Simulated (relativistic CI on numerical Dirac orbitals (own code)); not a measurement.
**Energy levels of Ds XV**

Method of calculation: Dirac-Coulomb-Breit CI, separate exchange-only KLI orbitals for each configuration, model QED (radiative potential, 1s self-energy scaled to tabulated hydrogen-like ionisation energies), unscaled Slater integrals (own radial code, finite nucleus).

Configuration list (outside the closed core [Xe] 4f14): 5d¹⁰5f¹⁰6s²6p⁶, 5d¹⁰5f¹²6s²6p⁴, 5d¹⁰5f¹¹6s²6p⁵, 5d¹⁰5f¹²6p⁶, 5d¹⁰5f¹¹6s6p⁶, 5d¹⁰5f¹²6s6p⁵, 5d¹⁰5f¹⁰6s6p⁶6d, 5d¹⁰5f¹¹6s²6p⁴7s, 5d¹⁰5f⁹6s²6p⁶6d, 5d¹⁰5f¹⁰6s²6p⁵7s, 5d¹⁰5f¹¹6s6p⁵7s, 5d⁹5f¹¹6s²6p⁶, 5d¹⁰5f¹⁰6s²6p⁴7s², 5d¹⁰5f¹¹6p⁶7s. Levels of other configurations are missing.

```tsv
No.	Configuration	Term	J	E (cm⁻¹)	%	Lifetime (s)	jj configuration (%)
41	5d¹⁰5f¹²6s²6p⁴	³K	8	83677.8	69	1.16e-03	5f5/2^5 5f7/2^7 6p3/2^2 (97)
42	5d¹⁰5f¹²6s²6p⁴	³I	7	84810.9	35	1.55e-03	5f5/2^5 5f7/2^7 6p3/2^2 (95)
43	5d¹⁰5f¹²6s²6p⁴	³H	4	85951.7	55	1.13e-03	5f5/2^5 5f7/2^7 6p3/2^2 (90)
44	5d¹⁰5f¹²6s²6p⁴	³H	5	86023.3	53	5.00e-04	5f5/2^5 5f7/2^7 6p3/2^2 (96)
45	5d¹⁰5f¹²6s²6p⁴	³P	0	90910.9	48	4.75e-04	5f5/2^5 5f7/2^7 6p3/2^2 (64)
46	5d¹⁰5f¹²6s²6p⁴	¹D	2	91363.2	24	6.46e-04	5f5/2^5 5f7/2^7 6p3/2^2 (85)
47	5d¹⁰5f¹²6s²6p⁴	³H	5	92162.8	41	7.07e-04	5f5/2^5 5f7/2^7 6p3/2^2 (95)
48	5d¹⁰5f¹²6s²6p⁴	⁵G	2	94860.8	43	4.18e-04	5f5/2^4 5f7/2^8 6p3/2^2 (95)
49	5d¹⁰5f¹²6s²6p⁴	³H	4	96206.0	33	9.74e-04	5f5/2^5 5f7/2^7 6p3/2^2 (90)
50	5d¹⁰5f¹²6s²6p⁴	³P	1	97094.4	36	6.49e-04	5f5/2^5 5f7/2^7 6p3/2^2 (99)
51	5d¹⁰5f¹²6s²6p⁴	³P	0	101955.2	75	7.08e-04	5f7/2^6 6p3/2^2 (62)
52	5d¹⁰5f¹²6s²6p⁴	³H	4	102245.0	24	3.04e-04	5f5/2^4 5f7/2^8 6p3/2^2 (87)
53	5d¹⁰5f¹²6s²6p⁴	³F	3	102676.6	26	4.02e-04	5f5/2^4 5f7/2^8 6p3/2^2 (68)
54	5d¹⁰5f¹²6s²6p⁴	³F	3	104291.5	40	3.80e-04	5f5/2^5 5f7/2^7 6p3/2^2 (69)
55	5d¹⁰5f¹²6s²6p⁴	³I	5	104776.0	32	2.57e-04	5f5/2^4 5f7/2^8 6p3/2^2 (93)
56	5d¹⁰5f¹²6s²6p⁴	¹I	6	106478.7	24	2.23e-04	5f5/2^4 5f7/2^8 6p3/2^2 (94)
57	5d¹⁰5f¹²6s²6p⁴	³P	0	114720.6	46	5.00e-04	5f5/2^4 5f7/2^8 6p3/2^2 (57)
58	5d¹⁰5f¹²6s²6p⁴	³D	2	121066.3	31	4.73e-04	5f5/2^5 5f7/2^7 6p3/2^2 (70)
59	5d¹⁰5f¹²6s²6p⁴	³H	4	121156.1	32	2.23e-04	5f5/2^4 5f7/2^8 6p3/2^2 (89)
60	5d¹⁰5f¹²6s²6p⁴	³D	3	121429.6	34	2.67e-04	5f5/2^4 5f7/2^8 6p3/2^2 (90)
61	5d¹⁰5f¹²6s²6p⁴	³F	2	122913.1	26	2.60e-04	5f5/2^4 5f7/2^8 6p3/2^2 (71)
62	5d¹⁰5f¹²6s²6p⁴	³P	1	123541.7	35	2.59e-04	5f5/2^4 5f7/2^8 6p3/2^2 (88)
63	5d¹⁰5f¹²6s²6p⁴	¹I	6	128655.1	52	7.85e-04	5f5/2^5 5f7/2^7 6p3/2^2 (95)
64	5d¹⁰5f¹²6s²6p⁴	³P	1	133701.5	55	5.59e-04	5f5/2^5 5f7/2^7 6p3/2^2 (97)
65	5d¹⁰5f¹²6s²6p⁴	³H	4	141379.2	42	2.50e-04	5f5/2^4 5f7/2^8 6p3/2^2 (95)
66	5d¹⁰5f¹²6s²6p⁴	³P	2	151390.4	32	1.96e-04	5f5/2^4 5f7/2^8 6p3/2^2 (89)
67	5d¹⁰5f¹²6s²6p⁴	³P	2	178612.7	41	1.30e-04	5f5/2^4 5f7/2^8 6p3/2^2 (91)
68	5d¹⁰5f¹²6s²6p⁴	³P	0	208718.3	47	1.06e-04	5f5/2^4 5f7/2^8 6p3/2^2 (91)
69	5d¹⁰5f¹¹6s²6p⁵	⁵K	9	255333.8	87	9.93e-05	5f7/2^5 6p3/2^3 (91)
70	5d¹⁰5f¹¹6s²6p⁵	⁵I	8	257619.4	57	4.08e-05	5f7/2^5 6p3/2^3 (95)
```

Energies count from the lowest computed level; lifetimes are radiative, by E1, M1, E2, M2 decay to levels of this space only. Filled j subshells are mostly left out of the jj labels.

The mean weight of the leading LS term, summed over parents, in these 30 levels is 42 %, and that of the leading jj configuration (from the same eigenvectors) 86 %, so jj coupling describes them better and the LS labels are nominal.

At this charge transitions that keep the count of f electrons are usually good to a few per cent. Terms inside the open d or f shell come out 10 to 20 % too wide with unscaled integrals. Levels and lines within the n = 5 or 6 shells can be off by up to 10 % or somewhat more, and those that change n by about 2 %, since core polarisation is missing. Levels that differ in their count of f electrons can be misplaced by several ten thousand cm⁻¹, since the correlation energy of f electrons is missing or only estimated; rates across such gaps can be off by orders of magnitude. The computed lowest level isn't the tabulated ground level, which NIST ASD gives as 5f10 5I8; for such ions that label comes from theory and may be the wrong one.

LS names give the leading component of a level, which can be under half, so a name can repeat, a term be missing and a line seem to break the LS rules.

Time and hardware: the run behind this needed 12 s (wall time) on one thread (processor not recorded).
